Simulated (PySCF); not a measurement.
**Energy profile**

The step: CH₆BN ([BH2][NH][CH3]) + NH₃ → BNH₄ ([BH2][NH2]) + CH₅N ([CH3][NH2]) (still joined by a long B–N bond); bonds formed: N2–H6; dative contacts that become bonds: B1–N7; bonds broken: H6–N7; bonds weakened to dative contacts: B1–N2 (atoms numbered as in the saddle structure below).

```xyz
13
angstrom
B -0.1698 0.8145 0.6773
N 0.5927 -0.4656 0.1125
C -0.1269 -1.7187 -0.0296
H 0.4694 1.3763 1.5357
H -1.3166 0.5640 0.9663
H 0.5189 0.4478 -0.8497
N -0.0612 1.5807 -0.7286
H 1.5033 -0.6139 0.5270
H -0.3879 -2.1570 0.9393
H -1.0604 -1.5376 -0.5667
H 0.4558 -2.4499 -0.5969
H 0.5047 2.4176 -0.7538
H -0.9221 1.7416 -1.2329
```

Electronic energies by CCSD(T) at an estimated basis limit (MP2 extrapolated from triple and quadruple zeta, plus CCSD(T) − MP2 in triple zeta), on PBE0-D4/def2-TZVP structures; CH$_{9}$BN$_{2}$, singlet; no counterpoise correction. Computed with PySCF 2.14 with density fitting (its default auxiliary sets; JK sets also for MP2 and CCSD(T)) (basis: def2-TZVPP and def2-QZVPP); correlated methods freeze the cores. Extrapolation: Hartree–Fock as exp(−7.88 √X), correlation as X^−2.97.

Question: Give the profile in kcal/mol, counted from the separated reactants. (An estimate is asked for; the value comes from the calculation.)

Answer: Computed:
```csv
point,kcal/mol
"separated: CH$_{6}$BN (linked as [BH2][NH][CH3]; B1, N2, C3, H4, H5, H8, H9, H10, H11; singlet) + NH$_{3}$ (H6, N7, H12, H13; singlet)",0.00
start structure,-1.88
saddle,15.19
end structure,-6.49
"separated: BNH$_{4}$ (linked as [BH2][NH2]; B1, H4, H5, N7, H12, H13; singlet) + CH$_{5}$N (linked as [CH3][NH2]; N2, C3, H6, H8, H9, H10, H11; singlet)",3.32
```

No T1 diagnostic of these runs exceeds 0.013.

For scale, one of the runs: CCSD(T)/def2-TZVPP, 250 basis functions, launched by `OMP_NUM_THREADS=4 python run.py`. Time: 19 min of wall clock on 4 CPU threads of an Arm Neoverse V2; the host was shared. Peak host memory: 5.4 GiB.
